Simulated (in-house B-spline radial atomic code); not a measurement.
# Ionising Lr LXII (Lr61+) with different functionals

Computed with a B-spline radial code for spherical atoms: scalar-relativistic (spin-free X2C) Hamiltonian, Fermi nucleus of rms radius 5.94651 fm, spin-polarised at highest spin, spherical fractional occupations for the functionals. The ionisation energy is the difference of two self-consistent energies, [Kr] 4d6 → [Kr] 4d5, without Breit or QED terms; ε is the level of the shell that loses the electron (its least bound occupied spin orbital). There is no spin-orbit coupling in this Hamiltonian.

Hybrids are left out here: with spherical fractional occupations of an open shell their exact exchange keeps a self-interaction that integer-occupation calculations don't have.

```
           method      rung  ΔSCF (eV)  -ε(4d) (eV)
LDA exchange-only       LDA     4114.7       4072.4
              PBE       GGA     4117.9       4075.8
           r2SCAN  meta-GGA     4114.8       4073.6
             SCAN  meta-GGA     4115.1       4073.9
          revTPSS  meta-GGA     4117.0       4075.1
```

Task: How do they compare with the NIST value?

Result: NIST lists 4082 eV ± 12 (tabulated theory, ground level to ground level). Errors run from +32.7 to +35.9 eV. The correlated functionals all miss on the same side by more than they spread, so the cause is common to them (spin-orbit coupling, Breit-QED terms, multiplet and fine-structure energies, or a listed next ion that isn't the cheapest removal here) and closeness doesn't rank the functionals.

Cost: 5 timed runs behind this took 0.17 to 0.46 s of wall time each (median 0.34 s), on one thread (processor not recorded).
